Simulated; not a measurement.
Two isomers of C2H8BFSi: A = `CC([SiH3])BF`, B = `CB([SiH3])CF`.

Gas-phase electronic energies from the program, PBE0-D4/def2-TZVP geometries. CCSD(T)/CBS is the MP2 limit (def2-TZVPP, def2-QZVPP) plus CCSD(T) − MP2 in def2-TZVPP, frozen cores. Functionals use def2-TZVPP. B3LYP here is the variant with VWN-RPA as its local correlation; programs differ in this. Each species was taken in one conformer, which may not be the lowest.

A:

```xyz
13

C     1.070    0.683   -0.832
C     0.413   -0.172    0.257
Si   -1.238    0.613    0.759
B     0.116   -1.632   -0.153
F     0.029   -2.582    0.773
H     0.491    0.652   -1.759
H     1.158    1.731   -0.534
H     2.075    0.324   -1.067
H     0.996   -0.163    1.188
H    -0.982    2.015    1.182
H    -2.170    0.635   -0.400
H    -1.873   -0.133    1.875
H    -0.086   -1.971   -1.289
```

B:

```xyz
13

C     0.845   -1.453   -0.045
B     0.069   -0.102   -0.124
Si   -0.630    0.853    1.521
C    -0.169    0.529   -1.528
F    -0.867    1.731   -1.537
H     0.222   -2.205    0.457
H     1.718   -1.344    0.610
H     1.177   -1.862   -1.003
H    -2.107    1.025    1.433
H    -0.014    2.206    1.630
H    -0.328    0.109    2.777
H    -0.714   -0.184   -2.165
H     0.798    0.695   -2.027
```

(1) Which is lower in electronic energy at CCSD(T)/CBS, and by how much? (Estimate.)

(2) Give E(B) − E(A) in kcal/mol with r2SCAN-D4, PBE0-D4, B2PLYP, B3LYP-D4, HF/def2-TZVPP, CCSD(T)/def2-TZVPP, PBE-D4. (Best estimate.)

Largest T1 diagnostic: 0.012.

## Answers

(1) The calculation gave: A, by 50.4 kcal/mol.

(2) Computed: r2SCAN-D4 47.8, PBE0-D4 47.0, B2PLYP 49.7, B3LYP-D4 47.6, HF/def2-TZVPP 49.9, CCSD(T)/def2-TZVPP 50.7, PBE-D4 45.3. None reverses the order clearly.

From PBE to PBE0 (25 % exact exchange), in def2-TZVPP and without D4, E(B) − E(A) moves by +1.8 kcal/mol. In def2-TZVPP, CCSD(T) changes the Hartree–Fock value by +0.8 kcal/mol (the triples alone add +0.2 kcal/mol) and MP2 changes it by +4.3 kcal/mol.

Wall-clock times of runs on species here (13 atoms): PBE-D4/def2-TZVPP single point (2 runs), 2.4 to 2.8 s each; PBE0-D4/def2-TZVPP single point (2 runs), 3.2 s each; B3LYP-D4/def2-TZVPP single point (2 runs), 4.5 to 5.5 s each; MP2/def2-QZVPP single point (2 runs), 27 s each; CCSD(T)/def2-TZVPP single point (2 runs), 86 s to 3.6 min each; PBE0-D4/def2-TZVP vibrational analysis, 2.5 min. They ran on 4 threads of Arm Neoverse V1 or Intel Xeon 6975P-C. The hosts were shared, so the times are rough. The program was a development build.
